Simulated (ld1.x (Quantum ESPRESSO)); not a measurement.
**Logarithmic derivatives: polonium, TM**

* Element: Po (Z = 84)
* Generator: ld1.x (Quantum ESPRESSO) 7.5
* Type: norm-conserving Troullier–Martins (Kleinman–Bylander form)
* Functional: PBE
* Relativity: scalar-relativistic
* Frozen core: [Xe] 4f14
* Valence charge: 16
* Reference configuration: 5d10 6s1 6p5
* Partial waves: 6s (bound): rc 1.20 bohr; 6p (bound): rc 2.15 bohr; 5d (bound): rc 1.80 bohr
* Local potential: all-electron potential smoothed inside 1.35 bohr (lloc = -2)
* Core correction: Bessel-smoothed model core, default radius (core density twice the valence density)

The phase is arctan(r·u′/u) with u = r·R(r), unwrapped; energies in Ry, scanned from -5 to 5 Ry. A pole is an energy at which the radial function vanishes at the test radius. The pseudo phase is shifted by a multiple of π to meet the all-electron one at the reference energy, and phase errors are pseudo minus all-electron; the curves can meet again beyond the range given. Levels narrower than the energy grid can be missing from the lists of poles.

```
channel  radius (bohr)  reference energy (Ry)  poles, all-electron  poles, pseudo  unbroken range about the reference energy with phases within 0.05 rad  phase error 1 Ry above the reference energy (rad)
      s           2.34                  -1.31                 0.43    -3.56, 0.52                                                            -3.2 to 3.2                                             +0.006
      p           2.34                  -0.46                 2.62     0.10, 2.98                                                             below -0.1                                             -3.062
      d           2.34                  -2.56                -2.38          -2.38                                                        the whole range                                             +0.000
```

Note: ghost states, extra bound levels that the all-electron valence spectrum of the same l lacks: s at -1634.1 eV, s at -48.8 eV. A true bound ghost makes a file unfit for plane-wave use.

Phases in the p channel:

```tsv
E (Ry)	all-electron	pseudo
-5.00	1.352	1.346
-4.48	1.334	1.329
-3.96	1.312	1.306
-3.44	1.284	1.277
-2.92	1.245	1.237
-2.40	1.188	1.178
-1.88	1.095	1.083
-1.36	0.919	0.905
-0.84	0.510	0.500
-0.32	-0.361	-0.366
0.20	-1.016	-3.822
0.72	-1.284	-4.365
1.24	-1.414	-4.516
1.76	-1.491	-4.601
2.28	-1.543	-4.657
2.80	-1.584	-4.700
3.32	-1.619	-4.734
3.84	-1.651	-4.766
4.36	-1.683	-4.796
4.88	-1.719	-4.828
```

The phases are scanned on a grid, which can step over a narrow ghost, so a range of agreement may be shorter than given.

The calculation behind this took 2.4 s of wall time on one thread (processor not recorded).
